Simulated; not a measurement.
Several settings on one geometry of Be(SMe)2 (C₂H₆BeS₂) (that of the charge 0 singlet, PBE-D4/def2-SVP). The program on 2 threads of Arm Neoverse V2 on a shared host; times are rough.

```xyz
11

Be    0.949    0.420    0.009
S     1.047    0.177    1.895
C     0.451   -1.565    2.081
H    -0.503   -1.735    1.548
H     0.286   -1.731    3.162
H     1.214   -2.283    1.724
S     0.864    0.669   -1.878
C    -0.823    1.401   -2.084
H    -1.599    0.806   -1.567
H    -1.040    1.397   -3.169
H    -0.847    2.445   -1.721
```

Totals from different functionals, basis sets or treatments of relativity can't be compared as stabilities.

The 6-31G sets use Cartesian d functions.

Give the basis size and estimate the energy, ⟨S²⟩, dipole and time of these runs.

```
run                method  charge    state                                               further keys
  1  RKS PBE-D4/def2-SVPD       0  singlet               scf: {lower_state_search: off}; forces asked
  2   RKS RPBE/def2-mTZVP       0  singlet  fitting: {mean_field: def2-universal-jkfit}; forces asked
  3    RKS ωB97/6-31++G**       0  singlet  scf: {omitted_lower_state_checks: [starts]}; forces asked
```


```
run  functions  energy (Eh)  ⟨S²⟩  dipole (D)  wall time
  1        154    -890.2303     –        2.00        2 s
  2        111    -890.9947     –        2.08      1.6 s
  3        139    -890.9667     –        2.20        8 s
```
